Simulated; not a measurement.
Reactions of `BC=C1CC1`.

Program: an electronic-structure code. Geometries: PBE0-D4/def2-TZVP. ΔE: electronic, gas phase. CCSD(T)/CBS is the MP2 limit (def2-TZVPP, def2-QZVPP) plus CCSD(T) − MP2 in def2-TZVPP, frozen cores. This one scheme is used for every species. Functionals use def2-TZVPP. Scalar relativity is left out up to krypton. Each species was taken in one conformer, which may not be the lowest.

```
                                                     reaction  CCSD(T)/CBS(def2) (eV)
`BC=C1CC1` + `O[SiH2]S[SiH3]` → `BO[SiH2]S[SiH3]` + `C=C1CC1`                   -1.06
          `BC=C1CC1` + `C=C=C(C)C` → `BC(C)=C=C` + `CC=C1CC1`                       ?
            `BC=C1CC1` + `CCC(C)=O` → `BCC(C)=O` + `CC=C1CC1`                    0.19
`BC=C1CC1` + `OB[SiH2][AlH2]` → `BOB[SiH2][AlH2]` + `C=C1CC1`                   -0.83
`BC=C1CC1` + `[CH3][Zn][NH2]` → `[BH2][Zn][NH2]` + `CC=C1CC1`                    0.72
                          `BC=C1CC1` + H₂S → `BS` + `C=C1CC1`                   -0.69
 `BC=C1CC1` + `[CH3][AlH][OH]` → `B[O][AlH][CH3]` + `C=C1CC1`                       ?
                  `BC=C1CC1` + `CBNC` → `BN(C)BC` + `C=C1CC1`                       ?
                `BC=C1CC1` + `N=CCl` → `B/N=C\Cl` + `C=C1CC1`                   -0.88
```

Task: Fill in the missing values. (An estimate is asked.)

Result: The calculation gave: `BC=C1CC1` + `C=C=C(C)C` → `BC(C)=C=C` + `CC=C1CC1`: -0.02 eV; `BC=C1CC1` + `[CH3][AlH][OH]` → `B[O][AlH][CH3]` + `C=C1CC1`: -1.13 eV; `BC=C1CC1` + `CBNC` → `BN(C)BC` + `C=C1CC1`: -0.73 eV.

Largest T1 diagnostic: 0.017, for `BOB[SiH2][AlH2]`.

Wall-clock times of runs on species here (3 to 14 atoms): PBE0-D4/def2-TZVPP single point (21 runs), 0.25 to 6 s each; MP2/def2-QZVPP single point (16 runs), 9 to 41 s each; PBE0-D4/def2-TZVP relaxation (21 runs), 0.6 s to 2.9 min each; CCSD(T)/def2-TZVPP single point (19 runs), 0.3 s to 4 min each. They ran on 2 to 4 threads of various AMD EPYC, Arm Neoverse and Intel Xeon processors (where recorded). Some hosts were shared, and the program was a development build.
